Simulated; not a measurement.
Species: Cm2+. Configuration: [Rn] 5f8. All-electron calculation, scalar-relativistic Kohn-Sham, Slater X-alpha with alpha = 0.97, spin-polarised, spherical densities, point nucleus; open shells are filled with parallel spins first (spin-orbit coupling, left out, can overturn this in heavy ions). Program: a radial shooting solver on a logarithmic mesh with Libxc functionals.

Normalised radial functions P(r) = r R(r), r in bohr:

r,6p up
0.001961,0.0077
0.003046,0.0153
0.004729,0.0296
0.007342,0.0553
0.0114,0.0961
0.0177,0.1472
0.02749,0.1764
0.04268,0.1121
0.06627,-0.0887
0.1029,-0.2416
0.1598,0.0066
0.2481,0.3373
0.3852,-0.0998
0.598,-0.4774
0.9286,0.3217
1.442,0.9309
2.239,0.5603
3.476,0.1170
5.397,0.0065

6p up: eigenvalue -42.521 eV, 4 radial nodes at r = 0.0560, 0.159, 0.362, 0.811 bohr, <r> = 1.64 bohr, 90 % of the charge inside 2.35 bohr.

The calculation behind this took 0.45 s (wall time) on one thread (processor not recorded).
